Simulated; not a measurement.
Consider the formal exchange of groups at the Sn–O bond: `[BH2][SnH2][OH]` + `CF` → `[BH2][SnH2][CH2]F` + H₂O.

Calculated with an electronic-structure code (gas phase, PBE0-D4/def2-TZVP geometries, no zero-point term in ΔE). CCSD(T)/CBS adds triple-zeta CCSD(T) − MP2 to the extrapolated MP2 energy (def2 sets, frozen cores). This one scheme is used for every species. Functionals use def2-TZVPP. B3LYP here is the variant with VWN-RPA as its local correlation; programs differ in this. Elements past krypton have def2 core potentials. For Sn outer-core shells are correlated without core-valence functions, which leaves a few kJ/mol of doubt a bond. One conformer a species, not always the lowest.

Task: Is it downhill or uphill in electronic energy at CCSD(T)/CBS, and by how much? (Estimate.)

Result: The calculation gave: Uphill: ΔE = +11.7 kcal/mol.

Task: What do these levels give: B3LYP-D4, ωB97M-V, B2PLYP, PBE, r2SCAN, MP2/def2-TZVPP, CCSD/def2-TZVPP, CCSD(T)/def2-TZVPP, HF/def2-QZVPP, MP2/def2-QZVPP, HF/CBS(def2), CCSD/CBS(def2)? (Estimate.)

Result: Computed: B3LYP-D4 12.7, ωB97M-V 11.9, B2PLYP 13.5, PBE 11.5, r2SCAN 12.8, MP2/def2-TZVPP 11.8, CCSD/def2-TZVPP 11.9, CCSD(T)/def2-TZVPP 11.6, HF/def2-QZVPP 16.5, MP2/def2-QZVPP 12.0, HF/CBS(def2) 16.6, CCSD/CBS(def2) 12.1 kcal/mol.

Largest T1 diagnostic among the species: 0.014.

In def2-TZVPP, CCSD(T) changes the Hartree–Fock value by −4.5 kcal/mol (the triples alone add −0.3 kcal/mol) and MP2 changes it by −4.3 kcal/mol. The D4 term adds −0.9 kcal/mol with B3LYP and −0.5 kcal/mol with PBE0; it sums over pairs of atoms, weighted by their polarisabilities, and B3LYP, whose exchange is more repulsive, gets the larger term.

Wall times of runs on species here (3 to 10 atoms): PBE0-D4/def2-TZVPP single point (4 runs), 0.2 to 2.3 s each on 2 to 4 threads; wB97M-V/def2-TZVPP single point (4 runs), 0.55 to 9 s each on 2 to 4 threads; CCSD(T)/def2-QZVPP single point (2 runs), 1.4 to 16 s each on 2 threads; CCSD(T)/def2-TZVPP single point (4 runs), 0.3 s to 2.4 min each on 2 to 4 threads. They ran on Arm Neoverse V1 or Arm Neoverse V2 (where recorded). Some hosts were shared, so the times are rough. The program was a development build.
